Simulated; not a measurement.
Values are calculated unless marked as measured or tabulated.
Ra14+, 74 electrons, occupied as [Xe] 4f14 5d6.

Code: a radial shooting solver on a logarithmic mesh with Libxc functionals. Model: scalar-relativistic Kohn-Sham, SCAN, spin-polarised, spherical densities, finite nucleus; open shells are filled with parallel spins first (spin-orbit coupling, left out, can overturn this in heavy ions); meta-GGA in the generalised Kohn-Sham scheme; Fermi nuclear charge, rms radius 5.7211 fm.

Energy parts (eV):
| part | energy |
|---|---|
| total | -677752.82 |
| kinetic | 782984.43 |
| electron-nucleus | -1685760.38 |
| Hartree | 236694.45 |
| exchange-correlation | -11671.31 |

Orbitals (lengths in bohr, moments of r in powers of bohr; r(90%) holds 90 % of the orbital's charge):
[
 {"orbital": "1s up", "occ.": "1", "eigenvalue (eV)": "-104488.8", "r(90%)": "0.0268"},
 {"orbital": "1s down", "occ.": "1", "eigenvalue (eV)": "-104488.8", "r(90%)": "0.0268"},
 {"orbital": "2s up", "occ.": "1", "eigenvalue (eV)": "-19441.80", "r(90%)": "0.0954"},
 {"orbital": "2s down", "occ.": "1", "eigenvalue (eV)": "-19441.22", "r(90%)": "0.0954"},
 {"orbital": "2p up", "occ.": "3", "eigenvalue (eV)": "-16423.77", "r(90%)": "0.0922"},
 {"orbital": "2p down", "occ.": "3", "eigenvalue (eV)": "-16423.17", "r(90%)": "0.0922"},
 {"orbital": "3s up", "occ.": "1", "eigenvalue (eV)": "-5022.775", "r(90%)": "0.232"},
 {"orbital": "3s down", "occ.": "1", "eigenvalue (eV)": "-5022.492", "r(90%)": "0.232"},
 {"orbital": "3p up", "occ.": "3", "eigenvalue (eV)": "-4170.809", "r(90%)": "0.241"},
 {"orbital": "3p down", "occ.": "3", "eigenvalue (eV)": "-4170.450", "r(90%)": "0.241"},
 {"orbital": "3d up", "occ.": "5", "eigenvalue (eV)": "-3377.589", "r(90%)": "0.226"},
 {"orbital": "3d down", "occ.": "5", "eigenvalue (eV)": "-3376.983", "r(90%)": "0.226"},
 {"orbital": "4s up", "occ.": "1", "eigenvalue (eV)": "-1423.446", "r(90%)": "0.491"},
 {"orbital": "4s down", "occ.": "1", "eigenvalue (eV)": "-1422.411", "r(90%)": "0.491"},
 {"orbital": "4p up", "occ.": "3", "eigenvalue (eV)": "-1143.041", "r(90%)": "0.531"},
 {"orbital": "4p down", "occ.": "3", "eigenvalue (eV)": "-1142.109", "r(90%)": "0.531"},
 {"orbital": "4d up", "occ.": "5", "eigenvalue (eV)": "-842.0427", "r(90%)": "0.567"},
 {"orbital": "4d down", "occ.": "5", "eigenvalue (eV)": "-840.9328", "r(90%)": "0.567"},
 {"orbital": "4f up", "occ.": "7", "eigenvalue (eV)": "-517.9947", "r(90%)": "0.600"},
 {"orbital": "4f down", "occ.": "7", "eigenvalue (eV)": "-516.7291", "r(90%)": "0.598"},
 {"orbital": "5s up", "occ.": "1", "eigenvalue (eV)": "-481.4111", "r(90%)": "1.01"},
 {"orbital": "5s down", "occ.": "1", "eigenvalue (eV)": "-475.5771", "r(90%)": "1.01"},
 {"orbital": "5p up", "occ.": "3", "eigenvalue (eV)": "-394.4307", "r(90%)": "1.12"},
 {"orbital": "5p down", "occ.": "3", "eigenvalue (eV)": "-388.0066", "r(90%)": "1.12"},
 {"orbital": "5d up", "occ.": "5", "eigenvalue (eV)": "-294.5720", "r(90%)": "1.29"},
 {"orbital": "5d down", "occ.": "1", "eigenvalue (eV)": "-288.1047", "r(90%)": "1.30"}
]

The highest occupied level is 5d down at -288.10 eV. For comparison, the ionisation energy in NIST's Atomic Spectra Database is 299 eV (theoretical). In exact Kohn-Sham theory the highest level is minus the ionisation energy, but local and semilocal functionals leave it too shallow, through self-interaction and a potential that decays too fast; potentials with the right tail come closer. The spin density at the nucleus is -53.01 e/bohr^3 (1s -2.75, 2s -3.31, 3s -0.52, 4s 25.56, 5s -71.99). The electron density at the nucleus is 4.845e+06 e/bohr^3 (large components only). Summed over all electrons, <r^2> = 16.71 bohr^2, which gives a Langevin (diamagnetic) susceptibility term of -13.2 x 10^-6 cm^3/mol. The density falls to 0.001 e/bohr^3 at r = 2.05 bohr. Spin moment in Bohr magnetons: 4.

Empty levels of this run are not shown, since the potential may be unsettled where no density lies.

Cost: the calculation behind this took 0.24 s of wall time on one thread (processor not recorded).
